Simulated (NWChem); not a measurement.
System: C₂H₄GeO₂; SMILES C1=C[O][GeH2][O]1

The following NWChem deck was run.

```
start job
memory heap 200 mb stack 900 mb global 1100 mb
geometry units angstroms noautoz
  C      0.000000    -0.670289     1.616368
  C      0.000000     0.670289     1.616368
  O      0.000000     1.303421     0.399411
  Ge     0.000000     0.000000    -0.847709
  O      0.000000    -1.303421     0.399411
  H      0.000000    -1.317005     2.493860
  H      0.000000     1.317005     2.493860
  H     -1.292376     0.000000    -1.676489
  H      1.292376     0.000000    -1.676489
end
basis spherical
  * library 6-31g*
end
dft
  xc m06-2x
  iterations 150
  mulliken
end
task dft gradient
```

Parts of the log:

```
             Northwest Computational Chemistry Package (NWChem) 7.3.0
             --------------------------------------------------------

 C2V symmetry detected

                             Geometry "geometry" -> ""
                             -------------------------

 Output coordinates in angstroms (scale by  1.889725989 to convert to a.u.)

  No.       Tag          Charge          X              Y              Z
 ---- ---------------- ---------- -------------- -------------- --------------
    1 C                    6.0000     0.00000000    -0.67028900     1.61175791
    2 C                    6.0000     0.00000000     0.67028900     1.61175791
    3 O                    8.0000     0.00000000     1.30342100     0.39480091
    4 Ge                  32.0000     0.00000000     0.00000000    -0.85231909
    5 O                    8.0000     0.00000000    -1.30342100     0.39480091
    6 H                    1.0000     0.00000000    -1.31700500     2.48924991
    7 H                    1.0000     0.00000000     1.31700500     2.48924991
    8 H                    1.0000    -1.29237600     0.00000000    -1.68109909
    9 H                    1.0000     1.29237600     0.00000000    -1.68109909

 Effective nuclear repulsion energy (a.u.)     373.2227408147

      Symmetry information
      --------------------

 Group name             C2v
 Group number             16
 Group order               4
 No. of unique centers     5

                                 NWChem DFT Module
                                 -----------------

 Summary of "ao basis" -> "ao basis" (spherical)
 ------------------------------------------------------------------------------
       Tag                 Description            Shells   Functions and Types
 ---------------- ------------------------------  ------  ---------------------
 C                           6-31g*                  6       14   3s2p1d
 O                           6-31g*                  6       14   3s2p1d
 Ge                          6-31g*                 12       32   5s4p3d
 H                           6-31g*                  2        2   2s

      Symmetry analysis of basis
      --------------------------

        a1         39
        a2         11
        b1         17
        b2         29

            General Information
            -------------------
          SCF calculation type: DFT
          Wavefunction type:  closed shell.
          No. of atoms     :     9
          No. of electrons :    64
           Alpha electrons :    32
            Beta electrons :    32
          Charge           :     0
          Spin multiplicity:     1
          Use of symmetry is: on ; symmetry adaption is: on
          Maximum number of iterations: 150
          AO basis - number of functions:    96
                     number of shells:    44
          Convergence on energy requested:  1.00D-06
          Convergence on density requested:  1.00D-05
          Convergence on gradient requested:  5.00D-04

              XC Information
              --------------
                       M06-2X Method XC Functional
                     Hartree-Fock (Exact) Exchange  0.540
                        M06-2X Exchange Functional  1.000
                      M06-2X Correlation Potential  1.000

             Grid Information
             ----------------
          Grid used for XC integration:  medium
          Radial quadrature: Mura-Knowles
          Angular quadrature: Lebedev.
          Tag              B.-S. Rad. Rad. Pts. Rad. Cut. Ang. Pts.
          ---              ---------- --------- --------- ---------
          C                   0.70       49          10.0       434
          O                   0.60       49           9.0       434
          Ge                  1.25      112          10.0       590
          H                   0.35       45          11.0       434
          Grid pruning is: on
          Number of quadrature shells:   300
          Spatial weights used:  Erf1

      Superposition of Atomic Density Guess
      -------------------------------------

 Sum of atomic energies:       -2301.84357939

      Non-variational initial energy
      ------------------------------

 Total energy =   -2304.119233
 1-e energy   =   -3946.993231
 2-e energy   =    1269.651257
 HOMO         =      -0.212636
 LUMO         =       0.039186

      Symmetry analysis of molecular orbitals - initial
      -------------------------------------------------

  Numbering of irreducible representations:

     1 a1          2 a2          3 b1          4 b2

  Orbital symmetries:

     1 a1          2 a1          3 b1          4 a1          5 b2
     6 a1          7 b2          8 a1          9 b2         10 a1
    11 a1         12 b1         13 b2         14 a1         15 b2
    16 b1         17 a1         18 a2         19 a1         20 b2
    21 a1         22 b2         23 a1         24 a1         25 b1
    26 a1         27 b2         28 a2         29 b2         30 a1
    31 b1         32 b1         33 b2         34 a1         35 a2
    36 a1         37 a1         38 b1         39 a1         40 b2
    41 a1         42 b1

     ---------------------------------------------
      Total Density - Mulliken Population Analysis
     ---------------------------------------------

    Atom       Charge   Shell Charges
 -----------   ------   -------------------------------------------------------
    1 C    6     5.90   2.00  0.71  1.80  0.49  0.84  0.06
    2 C    6     5.90   2.00  0.71  1.80  0.49  0.84  0.06
    3 O    8     8.87   2.00  0.93  3.05  0.95  1.92  0.02
    4 Ge  32    30.93   2.00  2.00  6.00  2.00  5.99  1.08  1.37  0.13  0.20  6.89  2.97  0.31
    5 O    8     8.87   2.00  0.93  3.05  0.95  1.92  0.02
    6 H    1     0.78   0.46  0.32
    7 H    1     0.78   0.46  0.32
    8 H    1     0.99   0.44  0.55
    9 H    1     0.99   0.44  0.55

   convergence    iter        energy       DeltaE   RMS-Dens  Diis-err
 ---------------- ----- ----------------- --------- --------- ---------
 d= 0,ls=0.0,diis     1  -2305.5869513357 -2.68D+03  1.08D-02  7.29D-01
 d= 0,ls=0.0,diis     2  -2305.5940055614 -7.05D-03  5.38D-03  8.71D-01
 d= 0,ls=0.0,diis     3  -2305.6716723454 -7.77D-02  7.82D-04  1.53D-02
 d= 0,ls=0.0,diis     4  -2305.6731290240 -1.46D-03  2.07D-04  6.28D-04
 d= 0,ls=0.0,diis     5  -2305.6731794929 -5.05D-05  4.30D-05  7.76D-05
  Resetting Diis
 d= 0,ls=0.0,diis     6  -2305.6731841756 -4.68D-06  1.25D-05  2.03D-06
 d= 0,ls=0.0,diis     7  -2305.6731843637 -1.88D-07  3.73D-06  6.51D-08

         Total DFT energy =    -2305.673184363655
      One electron energy =    -3949.231349011566
           Coulomb energy =     1378.941814693274
    Exchange-Corr. energy =     -108.606390860102
 Nuclear repulsion energy =      373.222740814738

 Numeric. integr. density =       63.999972951331

                  Occupations of the irreducible representations
                  ----------------------------------------------

                     irrep           alpha         beta
                     --------     --------     --------
                     a1               15.0         15.0
                     a2                2.0          2.0
                     b1                6.0          6.0
                     b2                9.0          9.0

                       DFT Final Molecular Orbital Analysis
                       ------------------------------------

 Vector   30  Occ=2.000000D+00  E=-4.098540D-01  Symmetry=b2
              MO Center= -6.6D-16, -1.1D-13,  4.7D-01, r^2= 2.7D+00
   Bfn.  Coefficient  Atom+Function         Bfn.  Coefficient  Atom+Function
  ----- ------------  ---------------      ----- ------------  ---------------
    32      0.411231  3 O  py                78      0.411231  5 O  py
    36      0.297303  3 O  py                82      0.297303  5 O  py
    54     -0.234902  4 Ge py                 6      0.129380  1 C  s
    20     -0.129380  2 C  s                 33      0.127444  3 O  pz
    79     -0.127444  5 O  pz                50      0.102388  4 Ge py

 Vector   31  Occ=2.000000D+00  E=-4.038974D-01  Symmetry=a1
              MO Center= -1.6D-14,  1.1D-13,  7.8D-01, r^2= 3.3D+00
   Bfn.  Coefficient  Atom+Function         Bfn.  Coefficient  Atom+Function
  ----- ------------  ---------------      ----- ------------  ---------------
    32      0.299121  3 O  py                55     -0.299521  4 Ge pz
    78     -0.299121  5 O  py                 4      0.264321  1 C  py
    18     -0.264321  2 C  py                36      0.205811  3 O  py
    82     -0.205811  5 O  py                52      0.141319  4 Ge s
    90     -0.140413  6 H  s                 92     -0.140413  7 H  s

[...]

                         DFT ENERGY GRADIENTS

    atom               coordinates                        gradient
                 x          y          z           x          y          z
   1 C       0.000000  -1.266663   3.045781    0.000000  -0.007410  -0.011524
   2 C       0.000000   1.266663   3.045781    0.000000   0.007410  -0.011524
   3 O       0.000000   2.463109   0.746066    0.000000  -0.007784   0.004329
   4 Ge      0.000000   0.000000  -1.610650    0.000000   0.000000  -0.001389
   5 O       0.000000  -2.463109   0.746066    0.000000   0.007784   0.004329
   6 H       0.000000  -2.488779   4.704000    0.000000  -0.003533   0.005176
   7 H       0.000000   2.488779   4.704000    0.000000   0.003533   0.005176
   8 H      -2.442237   0.000000  -3.176817    0.002338   0.000000   0.002713
   9 H       2.442237   0.000000  -3.176817   -0.002338  -0.000000   0.002713
```

Level: M06-2X/6-31G* (spherical d). Structure relaxed at the PBE0/def2-SVP level.
